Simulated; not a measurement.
Au+, configuration [Xe] 4f14 5d9 6p1 (not the ground configuration). Method: scalar-relativistic Kohn-Sham, TASK exchange with Perdew-Wang LDA correlation, spin-unpolarised, spherical densities, finite nucleus; meta-GGA in the generalised Kohn-Sham scheme; Fermi nuclear charge, rms radius 5.4371 fm; computed with a radial shooting solver on a logarithmic mesh with Libxc functionals.

Normalised radial functions P(r) = r R(r), r in bohr:

```
   r/bohr * 4d, o 5p, + 6p (the largest magnitude, 1.63, reaches the edge; | marks zero, & curves that meet)
 0.003537                             &
 0.004117                             &
 0.004832                             &o
 0.005625                             &o
 0.006601                             &o
 0.007684                             &o
 0.009018                             &o
   0.0105                             & o
  0.01232                             *+o
  0.01434                             |& o
  0.01683                             |& o
  0.01959                             |&  o
  0.02299                             |+* o
  0.02677                             |+*  o
  0.03141                             |+ * o
  0.03657                             |+  *o
  0.04291                             |+   o*
  0.04996                             |+  o   *
  0.05863                             |+ o      *
  0.06825                             +o          *
  0.08009                            o+             *
  0.09324                         o  +|               *
   0.1094                       o   + |               *
   0.1274                      o    + |              *
   0.1495                      o    + |           *
    0.174                        o   +|      *
   0.2042                            &+
   0.2377                    *        |+  o
    0.279            *                | +     o
   0.3248     *                       |  +      o
   0.3811  *                          | +      o
   0.4437  *                          |+    o
   0.5207     *                       &
   0.6062          *           o    + |
   0.7114               o*        +   |
   0.8281           o         *   +   |
   0.9718          o             *+   |
    1.131            o              & |
    1.328               o            *+
    1.546                   o         *  +
    1.814                       o     *     +
    2.112                         o   *       +
    2.478                           o *        +
    2.885                            o*         +
    3.385                             &        +
    3.941                             &       +
    4.625                             &      +
    5.384                             &    +
    6.318                             &  +
    7.355                             & +
    8.632                             &+
    10.05                             &
    11.79                             &
```

4d: eigenvalue -346.28 eV, 1 radial node at r = 0.201 bohr, <r> = 0.459 bohr, 90 % of the charge inside 0.685 bohr. 5p: eigenvalue -76.386 eV, 3 radial nodes at r = 0.0727, 0.210, 0.515 bohr, <r> = 1.07 bohr, 90 % of the charge inside 1.56 bohr. 6p: eigenvalue -7.087 eV, 4 radial nodes at r = 0.0726, 0.209, 0.502, 1.30 bohr, <r> = 3.54 bohr, 90 % of the charge inside 5.34 bohr.

The calculation behind this took 0.21 s (wall time) on one thread (processor not recorded).
